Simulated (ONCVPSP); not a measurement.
Pseudopotential generation for aluminium (Al): ONCV, PBE, scalar-relativistic.

aluminium (Al), optimised norm-conserving Vanderbilt (ONCV), made with ONCVPSP 4.0.1 (PBE, scalar-relativistic). Core [Ne], reference 3s1 3p2. Waves: 3s: rc 1.80 bohr, ncon 4, nbas 8, qcut 3 1/bohr, 2 projectors, debl 3.2 Ha; 3p: rc 2.70 bohr, ncon 4, nbas 9, qcut 2.4 1/bohr, 2 projectors, debl 1.3 Ha. Local part: polynomial inside 1.30 bohr (lpopt 4, dvloc0 0 Ha). Core correction: Teter function, fcfact 5.25, rcfact 1.6.

Question: Does the generator finish with these settings?

Answer: Yes, a potential is produced and its reference levels are reproduced.

Question: Estimate the cutoffs (Ha) at which the residual kinetic energy of the hardest occupied pseudo-wave falls to 1 and 0.1 mHa per electron.

Answer: 6.2 Ha and 40 Ha. The cutoffs count occupied waves only; projector 2 of the s channel, the hardest unoccupied one, needs 28 Ha at the loose tolerance.

Question: Does the potential have ghost states?

Answer: No bound ghost flagged; GHOST(+) flagged for s at 147.0 eV.

Question: Which valence shell sets the plane-wave cutoff?

Answer: 3s: 6 Ha for 1 mHa per electron, against 2 Ha for 3p.

Question: Tests: 3s2 3p1; 3s2 3p0; 3s1 3p0; 3s2 3p0.5. Which has the largest error in its energy relative to the reference configuration, and how large is it?

Answer: 3s1 3p0, with -58 meV (all-electron minus pseudo) on +19.85 eV.

The ONCVPSP run behind this took 3.1 s (wall time) on one thread (processor not recorded).
